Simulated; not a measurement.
Isolated molecules relaxed with PBE0-D4/def2-TZVP; ΔE leaves out vibrations. CBS: MP2 limit from def2 TZ/QZ plus the TZ coupled-cluster correction, frozen cores. DFT in def2-TZVPP. B3LYP here is the variant with VWN-RPA as its local correlation; programs differ in this. Scalar relativity is left out up to krypton. Each species was taken in one conformer, which may not be the lowest.

Consider the substitution at a C–Zn bond: `CS[CH2][ZnH]` + CH₃NH₂ → `CNCSC` + `[ZnH2]`.

CCSD(T)/CBS gives +44.7 kJ/mol.

**Question.** Another level gave +38.5 kJ/mol. Which?
A. B3LYP/def2-TZVPP
B. MP2/def2-TZVPP
C. HF/def2-TZVPP
D. ωB97X-V/def2-TZVPP

**Answer.** A. B3LYP 38.5, ωB97X-V 33.9, HF/def2-TZVPP 28.4, MP2/def2-TZVPP 45.1 kJ/mol.

Largest T1 diagnostic among the species: 0.016.

The D4 term adds −3.7 kJ/mol with B3LYP and −2.2 kJ/mol with PBE0; it sums over pairs of atoms, weighted by their polarisabilities, and B3LYP, whose exchange is more repulsive, gets the larger term. In def2-TZVPP, CCSD(T) changes the Hartree–Fock value by +10.9 kJ/mol (the triples alone add +0.6 kJ/mol) and MP2 by +16.8 kJ/mol.

Wall-clock times of runs on species here (3 to 14 atoms): PBE0-D4/def2-TZVPP single point (4 runs), 0.75 to 5.5 s each; CCSD(T)/def2-TZVPP single point (2 runs), 7 s to 5.2 min each. They ran on 2 to 4 threads of AMD EPYC 7R13 or Arm Neoverse V2 (where recorded). Some hosts were shared, so the times are rough. The program was a development build.
